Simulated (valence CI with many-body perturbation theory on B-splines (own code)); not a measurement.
## Bk47+: E2, M1 decay

Computed by valence CI with perturbative core correlation (CI+MBPT): four valence electrons over a frozen Dirac-Fock core [Kr] 4d10, radial functions for each j: 8 s, 8 p, 9 d, 9 f, 6 g, 3 h, 2 i, with the one-electron correlation potential Σ1 (screened to all orders), the two-electron term Σ2, the three-electron term Σ3, Breit, model QED; selected single and double excitations, second order for the rest, scaled by the run's own slope (own B-spline code, finite nucleus).

The last digits are not significant, and no measured levels were compared; by estimate large intervals hold to a few tenths of a per cent, small ones and those within an open d or f shell to about a per cent. Core correlation moves these levels by up to 11000 cm⁻¹, and in measured spectra 5 to 20 % of such shifts remained as error; rates that hang on mixing are uncertain with them. Only levels of the ground parity were solved; by the run's estimate the other parity begins above the list, which can be wrong where configurations are misplaced.

Lines 1 to 50 of 120 in falling wavelength, among levels below 61.895 eV, chosen from the decays that carry over 1 % of a level's rate. Wavelengths and rates use the calculated energies. Electric multipoles are in the length gauge, E1 and E2 with the static RPA response of the core. Weak lines are less certain than strong ones. Lines between different terms over intervals too small for the method are left out, as are lines whose strength nearly cancels.

Levels are named by their leading jj configuration (3d3/2^4 stands for four electrons in 3d with j = 3/2), which in mixed levels can hold well under half, so a name can repeat and another be missing. Letters in brackets count levels of one name in rising energy.

```tsv
λ vac (nm)	Upper	Lower	Type	A (s⁻¹)	Branch %
1666	(4f5/2^3 4f7/2) J=8	(4f5/2^3 4f7/2) J=7	M1	1.91e+00	100.0
1073	(4f5/2^3 4f7/2) J=7	(4f5/2^3 4f7/2) J=6 [a]	M1	1.32e+01	100.0
363.0	(4f5/2^3 4f7/2) J=3 [c]	(4f5/2^3 4f7/2) J=4 [c]	M1	3.08e+02	2.6
259.3	(4f5/2^2 4f7/2^2) J=5 [b]	(4f5/2^2 4f7/2^2) J=4 [a]	M1	9.75e+02	1.8
246.5	(4f5/2^3 4f7/2) J=2 [c]	(4f5/2^3 4f7/2) J=1 [b]	M1	1.17e+03	5.7
242.4	(4f5/2^3 4f7/2) J=6 [a]	(4f5/2^3 4f7/2) J=5 [a]	M1	1.70e+03	99.9
213.2	(4f5/2^2 4f7/2^2) J=8 [b]	(4f5/2^2 4f7/2^2) J=7 [a]	M1	8.74e+02	3.2
206.1	(4f5/2^4) J=2	(4f5/2^4) J=4	E2	3.57e-02	100.0
201.6	(4f5/2^3 4f7/2) J=5 [b]	(4f5/2^3 4f7/2) J=6 [a]	M1	3.08e+02	3.2
176.5	(4f5/2^3 4f7/2) J=4 [b]	(4f5/2^3 4f7/2) J=3 [b]	M1	2.08e+03	28.3
169.9	(4f5/2^3 4f7/2) J=5 [c]	(4f5/2^3 4f7/2) J=4 [b]	M1	1.99e+03	14.5
162.9	(4f5/2^3 4f7/2) J=5 [b]	(4f5/2^3 4f7/2) J=4 [a]	M1	1.66e+03	17.4
155.9	(4f5/2^3 4f7/2) J=4 [c]	(4f5/2^3 4f7/2) J=5 [b]	M1	9.44e+02	5.3
151.8	(4f5/2^3 4f7/2) J=4 [b]	(4f5/2^3 4f7/2) J=3 [a]	M1	4.46e+02	6.1
147.9	(4f5/2^2 4f7/2^2) J=5 [b]	(4f5/2^3 4f7/2) J=6 [b]	M1	7.20e+02	1.3
146.7	(4f5/2^3 4f7/2) J=1 [b]	(4f5/2^3 4f7/2) J=2 [b]	M1	5.80e+02	1.2
135.2	(4f5/2^3 4f7/2) J=6 [b]	(4f5/2^3 4f7/2) J=5 [b]	M1	5.12e+02	3.4
128.0	(4f5/2^2 4f7/2^2) J=2 [b]	(4f5/2^3 4f7/2) J=1 [b]	M1	1.51e+03	1.6
121.9	(4f5/2^2 4f7/2^2) J=6 [b]	(4f5/2^2 4f7/2^2) J=6 [a]	M1	1.55e+03	3.5
115.2	(4f5/2^3 4f7/2) J=5 [c]	(4f5/2^3 4f7/2) J=5 [b]	M1	5.54e+02	4.0
111.9	(4f5/2^3 4f7/2) J=4 [b]	(4f5/2^3 4f7/2) J=4 [a]	M1	5.42e+02	7.4
110.5	(4f5/2^2 4f7/2^2) J=0 [a]	(4f5/2^3 4f7/2) J=1 [b]	M1	2.80e+03	9.8
110.0	(4f5/2^3 4f7/2) J=5 [b]	(4f5/2^3 4f7/2) J=5 [a]	M1	1.27e+03	13.3
108.8	(4f5/2^2 4f7/2^2) J=3 [b]	(4f5/2^3 4f7/2) J=4 [c]	M1	5.99e+02	1.3
107.7	(4f5/2^3 4f7/2) J=4 [c]	(4f5/2^3 4f7/2) J=3 [b]	M1	1.04e+04	58.8
99.23	(4f5/2^4) J=0	(4f5/2^4) J=2	E2	6.38e+00	100.0
93.12	(4f5/2^2 4f7/2^2) J=4 [b]	(4f5/2^3 4f7/2) J=4 [b]	M1	4.42e+03	6.4
92.46	(4f5/2^2 4f7/2^2) J=5 [a]	(4f5/2^3 4f7/2) J=5 [b]	M1	1.40e+04	12.7
91.96	(4f5/2^3 4f7/2) J=2 [c]	(4f5/2^3 4f7/2) J=2 [b]	M1	6.33e+03	31.2
90.57	(4f5/2^3 4f7/2) J=3 [c]	(4f5/2^3 4f7/2) J=2 [b]	M1	1.04e+03	8.8
89.10	(4f5/2^2 4f7/2^2) J=6 [a]	(4f5/2^3 4f7/2) J=6 [a]	M1	1.00e+04	7.5
87.53	(4f5/2^3 4f7/2) J=6 [b]	(4f5/2^3 4f7/2) J=7	M1	7.69e+02	5.2
85.75	(4f5/2^3 4f7/2) J=1 [a]	(4f5/2^4) J=2	M1	3.31e+04	100.0
85.74	(4f5/2^3 4f7/2) J=1 [b]	(4f5/2^4) J=0	M1	4.26e+04	89.2
84.23	(4f5/2^3 4f7/2) J=2 [c]	(4f5/2^3 4f7/2) J=3 [b]	M1	8.94e+02	4.4
84.16	(4f5/2^3 4f7/2) J=4 [b]	(4f5/2^3 4f7/2) J=5 [a]	M1	4.93e+02	6.7
83.06	(4f5/2^3 4f7/2) J=3 [c]	(4f5/2^3 4f7/2) J=3 [b]	M1	3.53e+03	29.9
80.93	(4f5/2^3 4f7/2) J=6 [b]	(4f5/2^3 4f7/2) J=6 [a]	M1	3.39e+03	22.7
80.20	(4f5/2^3 4f7/2) J=2 [c]	(4f5/2^3 4f7/2) J=2 [a]	M1	2.98e+03	14.7
79.80	(4f5/2^2 4f7/2^2) J=7 [a]	(4f5/2^3 4f7/2) J=7	M1	2.82e+04	36.8
79.66	(4f5/2^3 4f7/2) J=4 [c]	(4f5/2^3 4f7/2) J=4 [a]	M1	3.41e+03	19.2
79.61	(4f5/2^3 4f7/2) J=5 [a]	(4f5/2^4) J=4	M1	7.49e+04	100.0
79.14	(4f5/2^3 4f7/2) J=3 [c]	(4f5/2^3 4f7/2) J=2 [a]	M1	5.97e+03	50.4
78.17	(4f5/2^3 4f7/2) J=2 [c]	(4f5/2^3 4f7/2) J=3 [a]	M1	2.23e+03	11.0
78.06	(4f5/2^2 4f7/2^2) J=3 [b]	(4f5/2^3 4f7/2) J=4 [b]	M1	1.54e+04	32.9
77.26	(4f5/2^2 4f7/2^2) J=2 [a]	(4f5/2^3 4f7/2) J=2 [b]	M1	1.55e+03	1.3
76.89	(4f5/2^3 4f7/2) J=3 [a]	(4f5/2^4) J=2	M1	4.28e+03	16.4
76.49	(4f5/2^2 4f7/2^2) J=8 [a]	(4f5/2^3 4f7/2) J=8	M1	4.53e+04	68.2
75.93	(4f5/2^2 4f7/2^2) J=4 [a]	(4f5/2^3 4f7/2) J=3 [b]	M1	3.92e+03	2.5
75.74	(4f5/2^2 4f7/2^2) J=3 [a]	(4f5/2^3 4f7/2) J=2 [b]	M1	6.86e+03	6.2
```

The run behind this took 4.8 min of wall time on one thread of Intel Xeon at 2.3 GHz. The host was shared, so the time is rough.
